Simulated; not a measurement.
Born–Oppenheimer molecular dynamics of CH$_{2}$ClNSi (6 atoms, charge 0, multiplicity 1). It starts from a relaxed structure.

All numbers below come from RKS PBE-D4/def2-SVP.

| Quantity | Value |
| --- | --- |
| ensemble | NVE (velocity Verlet) |
| time step | 0.25 fs |
| steps asked | 150 |
| starting velocities drawn for | 500 K |
| masses | H 2.014 u |
| seed | 646472 |

Frames 1.25 fs apart, positions in Å, forces in eV/Å.

Velocities at 15.0 fs (Å/ps):

```
N 2.22 -3.97 0.88
C 0.53 2.01 1.74
Si -0.14 1.27 -1.16
Cl -0.62 0.80 -0.24
H 0.22 -9.84 4.06
H -5.88 -6.30 -0.19
```

```xyz
6
Properties=species:S:1:pos:R:3:forces:R:3 time_fs=15.0 energy_less_start_eV=0.212 T=89
N 0.737 -2.211 0.869 0.06 -0.22 0.14
C 0.430 -1.140 0.506 0.11 -0.44 0.11
Si -0.028 0.481 -0.169 -1.38 1.22 -0.19
Cl -1.947 0.402 -1.047 0.75 -0.22 0.06
H 1.030 1.042 -1.003 0.48 -0.23 -0.83
H -0.177 1.580 0.810 -0.02 -0.12 0.70
6
Properties=species:S:1:pos:R:3:forces:R:3 time_fs=16.2 energy_less_start_eV=0.207 T=100
N 0.739 -2.216 0.870 -0.13 0.47 -0.09
C 0.431 -1.138 0.508 0.29 -1.11 0.33
Si -0.028 0.483 -0.170 -1.44 1.06 -0.13
Cl -1.948 0.403 -1.047 0.75 -0.22 0.05
H 1.032 1.029 -1.001 0.55 -0.16 -0.89
H -0.185 1.572 0.812 -0.01 -0.05 0.73
6
Properties=species:S:1:pos:R:3:forces:R:3 time_fs=17.5 energy_less_start_eV=0.191 T=131
N 0.742 -2.220 0.871 -0.26 0.93 -0.24
C 0.432 -1.137 0.511 0.39 -1.52 0.44
Si -0.029 0.486 -0.172 -1.39 0.94 -0.10
Cl -1.948 0.404 -1.048 0.73 -0.22 0.04
H 1.039 1.015 -1.006 0.51 -0.13 -0.85
H -0.192 1.564 0.820 0.01 -0.01 0.70
6
Properties=species:S:1:pos:R:3:forces:R:3 time_fs=18.8 energy_less_start_eV=0.162 T=186
N 0.744 -2.224 0.872 -0.30 1.09 -0.28
C 0.434 -1.138 0.514 0.39 -1.58 0.44
Si -0.031 0.489 -0.173 -1.21 0.85 -0.07
Cl -1.948 0.405 -1.048 0.71 -0.21 0.02
H 1.049 1.000 -1.017 0.38 -0.14 -0.73
H -0.200 1.555 0.833 0.04 -0.01 0.63
6
Properties=species:S:1:pos:R:3:forces:R:3 time_fs=20.0 energy_less_start_eV=0.127 T=255
N 0.746 -2.226 0.872 -0.25 0.93 -0.22
C 0.436 -1.141 0.518 0.28 -1.27 0.30
Si -0.034 0.492 -0.175 -0.95 0.77 -0.05
Cl -1.948 0.405 -1.048 0.68 -0.20 0.00
H 1.062 0.983 -1.034 0.16 -0.17 -0.54
H -0.207 1.546 0.851 0.08 -0.05 0.50
6
Properties=species:S:1:pos:R:3:forces:R:3 time_fs=21.2 energy_less_start_eV=0.095 T=316
N 0.748 -2.227 0.872 -0.13 0.50 -0.07
C 0.438 -1.146 0.522 0.09 -0.67 0.07
Si -0.037 0.496 -0.176 -0.64 0.67 -0.01
Cl -1.947 0.406 -1.048 0.63 -0.19 -0.01
H 1.075 0.966 -1.054 -0.09 -0.20 -0.31
H -0.213 1.537 0.872 0.13 -0.11 0.34
6
Properties=species:S:1:pos:R:3:forces:R:3 time_fs=22.5 energy_less_start_eV=0.077 T=351
N 0.750 -2.228 0.873 0.05 -0.09 0.12
C 0.441 -1.151 0.526 -0.15 0.10 -0.22
Si -0.041 0.500 -0.178 -0.32 0.56 0.05
Cl -1.946 0.406 -1.049 0.59 -0.18 -0.03
H 1.089 0.947 -1.077 -0.33 -0.22 -0.09
H -0.219 1.527 0.896 0.17 -0.17 0.16
6
Properties=species:S:1:pos:R:3:forces:R:3 time_fs=23.8 energy_less_start_eV=0.075 T=355
N 0.751 -2.229 0.873 0.21 -0.65 0.31
C 0.443 -1.157 0.530 -0.39 0.84 -0.49
Si -0.045 0.505 -0.180 -0.03 0.42 0.12
Cl -1.945 0.407 -1.049 0.53 -0.17 -0.05
H 1.100 0.926 -1.100 -0.54 -0.22 0.12
H -0.223 1.516 0.922 0.22 -0.22 -0.01
6
Properties=species:S:1:pos:R:3:forces:R:3 time_fs=25.0 energy_less_start_eV=0.083 T=340
N 0.753 -2.231 0.874 0.32 -1.02 0.43
C 0.445 -1.161 0.534 -0.55 1.34 -0.68
Si -0.048 0.509 -0.181 0.22 0.27 0.21
Cl -1.944 0.407 -1.049 0.46 -0.15 -0.06
H 1.107 0.903 -1.123 -0.70 -0.19 0.28
H -0.226 1.503 0.947 0.25 -0.25 -0.17
6
Properties=species:S:1:pos:R:3:forces:R:3 time_fs=26.2 energy_less_start_eV=0.092 T=323
N 0.756 -2.233 0.875 0.33 -1.03 0.43
C 0.446 -1.164 0.536 -0.60 1.46 -0.74
Si -0.052 0.514 -0.183 0.40 0.09 0.30
Cl -1.942 0.408 -1.050 0.39 -0.13 -0.08
H 1.108 0.879 -1.143 -0.79 -0.13 0.40
H -0.227 1.488 0.971 0.27 -0.26 -0.31
6
Properties=species:S:1:pos:R:3:forces:R:3 time_fs=27.5 energy_less_start_eV=0.096 T=314
N 0.758 -2.237 0.876 0.23 -0.68 0.32
C 0.447 -1.165 0.538 -0.53 1.18 -0.67
Si -0.055 0.519 -0.184 0.52 -0.10 0.38
Cl -1.940 0.408 -1.050 0.32 -0.11 -0.09
H 1.104 0.855 -1.161 -0.82 -0.06 0.46
H -0.225 1.471 0.992 0.28 -0.23 -0.40
6
Properties=species:S:1:pos:R:3:forces:R:3 time_fs=28.8 energy_less_start_eV=0.098 T=311
N 0.761 -2.242 0.878 0.05 -0.06 0.13
C 0.446 -1.164 0.539 -0.38 0.60 -0.50
Si -0.059 0.524 -0.185 0.57 -0.30 0.47
Cl -1.939 0.408 -1.050 0.24 -0.10 -0.11
H 1.093 0.829 -1.175 -0.77 0.03 0.47
H -0.222 1.453 1.011 0.28 -0.17 -0.46
```

Of the whole run (38 fs, mean temperature of the second half 283 K): The conserved energy stayed within 0.013 meV per atom of its start (net change 0.01 meV per atom), so the integration is sound. A run of 0.037 ps of so small a system gives no equilibrium averages.

Time of the run: 9.5 min on 1 CPU thread of a shared host.
